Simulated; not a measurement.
The gradient vanishes at this geometry of C2H4Si (drawn as C#C[SiH3]) (point group C3v).

```xyz
7

C      1.9564     0.0000     0.2431
C      0.7498     0.0000     0.0820
Si    -1.0622     0.0000    -0.1604
H      3.0195     0.0000     0.3850
H     -1.4611     1.2191    -0.9239
H     -1.4611    -1.2191    -0.9239
H     -1.7413     0.0000     1.1689
```
Charge 0, spin multiplicity 1.

Task: Minimum or saddle, according to PBE/def2-TZVP, restricted as run?

Result: Minimum. Harmonic wavenumbers (cm⁻¹): 224, 224, 623, 654, 654, 675, 675, 894, 909, 909, 2082, 2178 (the lowest ones).
